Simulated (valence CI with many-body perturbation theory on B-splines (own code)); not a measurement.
# Level structure of Mc12+

Calculated by relativistic CI+MBPT: three valence electrons over a frozen Dirac-Fock core [Rn] 5f14, radial functions for each j: 7 s, 7 p, 8 d, 6 f, 4 g, 1 h, with the one-electron correlation potential Σ1 (screened to all orders), the two-electron term Σ2, the three-electron term Σ3, Breit, model QED; selected single and double excitations, second order for the rest, scaled by the run's own slope (own B-spline code, finite nucleus).

No measured spectrum was set against this ion. As an estimate, terms of the open shell hold to 2 to 4 % of their energy, and close levels can change places. Excitations out of the core, of the other parity, are not computed and may begin above about 45.4 eV (a cautious bound); beyond it only levels of the ground parity were kept, without lifetimes. The start configuration was taken from a lighter ion of the sequence.

Levels 1 to 39 of 39, with energies above the lowest level, (6d3/2^3) J=3/2. "Leading %" is the weight of the configuration and term that name the level; weights of strongly mixed levels are sums over their largest components and can fall short. In the jj column 3d3/2^4 stands for four electrons in 3d with j = 3/2. Lifetimes count E1, E2, E3, M1 and M2 decay at the calculated energies, and are blank where another channel may lead or the interval is too uncertain; long ones can be off by a factor of two.

| No. | Configuration | Term | J | E (cm⁻¹) | Leading % | Lifetime | g | Leading jj |
| --- | --- | --- | --- | --- | --- | --- | --- | --- |
| 1 | 6d³ | ⁴F | 3/2 | 0 | 49 |  | 0.701 | 6d3/2^3 (97 %) |
| 2 | 6d³ | ⁴F | 5/2 | 47089 | 84 | 381 μs | 1.057 | 6d3/2^2 6d5/2 (98 %) |
| 3 | 6d³ | ⁴P | 3/2 | 53322 | 39 | 475 μs | 1.198 | 6d3/2^2 6d5/2 (98 %) |
| 4 | 6d³ | ²G | 7/2 | 58282 | 47 | 37.7 ms | 1.057 | 6d3/2^2 6d5/2 (95 %) |
| 5 | 6d³ | ⁴P | 1/2 | 58701 | 57 | 1.22 ms | 1.821 | 6d3/2^2 6d5/2 (99 %) |
| 6 | 6d³ | ²H | 9/2 | 59317 | 44 |  | 1.050 | 6d3/2^2 6d5/2 (98 %) |
| 7 | 6d³ | ⁴P | 5/2 | 82643 | 41 | 2.29 ms | 1.287 | 6d3/2^2 6d5/2 (91 %) |
| 8 | 6d³ | ⁴F | 7/2 | 104580 | 62 | 195 μs | 1.112 | 6d3/2 6d5/2^2 (97 %) |
| 9 | 6d³ | ⁴F | 9/2 | 109690 | 52 | 340 μs | 1.142 | 6d3/2 6d5/2^2 (97 %) |
| 10 | 6d³ | ⁴P | 3/2 | 113990 | 41 | 159 μs | 1.139 | 6d3/2 6d5/2^2 (99 %) |
| 11 | 6d³ | ²P | 1/2 | 115700 | 57 | 254 μs | 1.514 | 6d3/2 6d5/2^2 (98 %) |
| 12 | 6d³ | ²D | 5/2 | 119460 | 38 | 316 μs | 1.263 | 6d3/2 6d5/2^2 (92 %) |
| 13 | 6d³ | ²H | 11/2 | 120460 | 100 | 793 μs | 1.090 | 6d3/2 6d5/2^2 (100 %) |
| 14 | 6d³ | ²D | 5/2 | 127270 | 48 | 499 μs | 1.107 | 6d3/2 6d5/2^2 (96 %) |
| 15 | 6d³ | ²F | 7/2 | 128920 | 80 | 605 μs | 1.099 | 6d3/2 6d5/2^2 (97 %) |
| 16 | 6d³ | ²D | 3/2 | 148300 | 70 | 260 μs | 0.936 | 6d3/2 6d5/2^2 (89 %) |
| 17 | 6d³ | ²G | 9/2 | 166560 | 51 | 158 μs | 1.160 | 6d5/2^3 (98 %) |
| 18 | 6d³ | ²D | 3/2 | 179980 | 52 | 153 μs | 1.089 | 6d5/2^3 (89 %) |
| 19 | 6d³ | ²D | 5/2 | 191820 | 62 | 113 μs | 1.169 | 6d5/2^3 (94 %) |
| 20 | 6d²7s | ⁴F | 3/2 | 215470 | 80 | 25.7 μs | 0.491 | 6d3/2^2 7s (97 %) |
| 21 | 6d²7s | ⁴F | 5/2 | 222340 | 47 | 15.4 μs | 1.041 | 6d3/2^2 7s (95 %) |
| 22 | 6d²7s | ⁴P | 1/2 | 242750 | 63 | 13.5 μs | 2.258 | 6d3/2^2 7s (94 %) |
| 23 | 6d²7s | ⁴F | 7/2 | 270230 | 88 | 15.3 μs | 1.223 | 6d3/2 6d5/2 7s (98 %) |
| 24 | 6d²7s | ⁴F | 5/2 | 275260 | 49 | 14.6 μs | 1.117 | 6d3/2 6d5/2 7s (96 %) |
| 25 | 6d²7s | ⁴P | 3/2 | 281470 | 85 | 14.2 μs | 1.577 | 6d3/2 6d5/2 7s (99 %) |
| 26 | 6d²7s | ²F | 5/2 | 285780 | 48 | 10.7 μs | 1.184 | 6d3/2 6d5/2 7s (98 %) |
| 27 | 6d²7s | ²G | 9/2 | 285980 | 58 | 13.6 μs | 1.203 | 6d3/2 6d5/2 7s (94 %) |
| 28 | 6d²7s | ²P | 3/2 | 293030 | 43 | 11.3 μs | 1.073 | 6d3/2 6d5/2 7s (93 %) |
| 29 | 6d²7s | ²G | 7/2 | 293410 | 72 | 12.4 μs | 0.958 | 6d3/2 6d5/2 7s (99 %) |
| 30 | 6d²7s | ²P | 1/2 | 298470 | 74 | 10.0 μs | 1.150 | 6d3/2 6d5/2 7s (95 %) |
| 31 | 6d²7s | ⁴F | 9/2 | 332700 | 58 | 11.8 μs | 1.240 | 6d5/2^2 7s (94 %) |
| 32 | 6d²7s | ²D | 5/2 | 342280 | 51 | 10.7 μs | 1.341 | 6d5/2^2 7s (99 %) |
| 33 | 6d²7s | ²F | 7/2 | 344750 | 63 | 9.12 μs | 1.087 | 6d5/2^2 7s (98 %) |
| 34 | 6d²7p | ⁴G° | 5/2 | 351570 | 53 | 120 ps | 0.746 | 6d3/2^2 7p1/2 (99 %) |
| 35 | 6d²7s | ²P | 3/2 | 352060 | 54 | 9.29 μs | 1.123 | 6d5/2^2 7s (95 %) |
| 36 | 6d²7p | ²D° | 3/2 | 363450 | 42 | 28.4 ps | 0.776 | 6d3/2^2 7p1/2 (97 %) |
| 37 | 6d²7s | ²S | 1/2 | 372100 | 72 |  | 1.928 | 6d5/2^2 7s (97 %) |
| 38 | 6d7s² | ²D | 3/2 | 459280 | 98 |  | 0.799 | 6d3/2 7s^2 (98 %) |
| 39 | 6d7s² | ²D | 5/2 | 517400 | 98 |  | 1.200 | 6d5/2 7s^2 (98 %) |

The ionisation energy to 6d² ³F2 of the next ion comes out as 200.95 eV. All 39 levels together are meant to be complete up to 366150 cm⁻¹.

Cost: the run behind this took 1.8 min of wall time on one thread of Intel Xeon at 2.3 GHz. The host was shared with other jobs.
